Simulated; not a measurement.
Consider the ligand exchange at the Si–N bond: `N[SiH2][GeH3]` + CH₃OH → `CO[SiH2][GeH3]` + NH₃.

Program: an electronic-structure code. Geometries: PBE0-D4/def2-TZVP. ΔE: electronic, gas phase. CCSD(T)/CBS adds triple-zeta CCSD(T) − MP2 to the extrapolated MP2 energy (def2 sets, frozen cores). This one scheme is used for every species. Functionals use def2-TZVPP. For Ge outer-core shells are correlated without core-valence functions, which leaves a few kJ/mol of doubt a bond. Scalar relativity is left out up to krypton. One conformer a species, not always the lowest.

Is it downhill or uphill in electronic energy at CCSD(T)/CBS, and by how much? (Estimate.)

The calculation gave: Downhill: ΔE = -44.5 kJ/mol.

What do these levels give: B97M-V, r2SCANh-D4, BHLYP, MP2/def2-SVP, CCSD/def2-SVP, SCS-MP2/def2-QZVPP? (Estimate.)

Computed: B97M-V -46.9, r2SCANh-D4 -44.3, BHLYP -43.4, MP2/def2-SVP -41.2, CCSD/def2-SVP -40.5, SCS-MP2/def2-QZVPP -45.3 kJ/mol.

Largest T1 diagnostic among the species: 0.012.

At CCSD(T), def2-SVP lies +3.1 kJ/mol from the extrapolated value and def2-TZVPP −0.6 kJ/mol. Leaving LDA and LC-ωPBE aside and taking each functional with its dispersion term where it has one, the values, not all of them listed here, spread over 7.0 kJ/mol, from BLYP-D4 to HSE06-D4. The D4 term adds −3.6 kJ/mol with B3LYP and −2.2 kJ/mol with PBE0; it sums over pairs of atoms, weighted by their polarisabilities, and B3LYP, whose exchange is more repulsive, gets the larger term.

B3LYP here is the variant with VWN-RPA as its local correlation; programs differ in this.

Wall times of runs on species here (4 to 12 atoms): BLYP-D4/def2-TZVPP single point (4 runs), 0.46 to 2.8 s each; CCSD(T)/def2-SVP single point (4 runs), 0.51 to 8.5 s each; MP2/def2-QZVPP single point (2 runs), 29 to 36 s each; PBE0-D4/def2-TZVP vibrational analysis (4 runs), 7.5 s to 2.8 min each. They ran on 2 to 4 threads of AMD EPYC 7R13 or Arm Neoverse V1 (where recorded). Some hosts were shared with other jobs. The program was a development build.
